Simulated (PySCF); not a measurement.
Q: Write Cartesian coordinates for `ClC1[C@@H](C=1OC)I` as optimised with PBE0-D3(BJ)/def2-SVP.

A: 
```
atom  x, y, z in Å
C1     1.8224    0.0343   -0.7275
O2     0.9007   -0.8192   -0.0595
C3    -0.3011   -0.3363    0.0738
C4    -1.2293    0.5776   -0.0968
Cl5   -1.7485    2.0795   -0.6440
C6    -1.5800   -0.5794    0.7321
I7    -1.7297   -0.3791    2.9365
H8     2.7779   -0.5010   -0.7614
H9     1.4790    0.2488   -1.7515
H10    1.9423    0.9782   -0.1736
H11   -2.2959   -1.3647    0.4548
```

Orientation and origin are arbitrary. Atoms count from 1 in this order. The C–O distances run from 1.302 Å (O2–C3, drawn single) to 1.423 Å (C1–O2, drawn single), a spread of 0.121 Å. The 3-membered ring C3–C4–C6 has internal angles of 53.4° to 63.6°. The C–C distances run from 1.314 Å (C3=C4, drawn double) to 1.466 Å (C4–C6, drawn single), a spread of 0.152 Å.

Bonds between heavy atoms (Å): C1–O2 1.423, O2–C3 1.302, C3=C4 1.314, C4–Cl5 1.681, C4–C6 1.466, C6–I7 2.219, C3–C6 1.459.

Method: PBE0-D3(BJ)/def2-SVP geometry optimisation, gas phase, def2 core potentials past Kr in PySCF 2.14.0.

Point group: C1 (no symmetry element, even within 0.4 Å). Not checked by PBE0-D3(BJ)/def2-SVP frequencies. The numbers are those of one conformer (C1–O2–C3–C4 2°).

Timing: the PBE0-D3(BJ)/def2-SVP geometry optimisation behind this (11 atoms in its input) took 4.3 min (wall time) on one thread of Intel Xeon at 2.5 GHz, with a peak memory of 0.53 GiB. The host was shared with other jobs, which can slow a run.
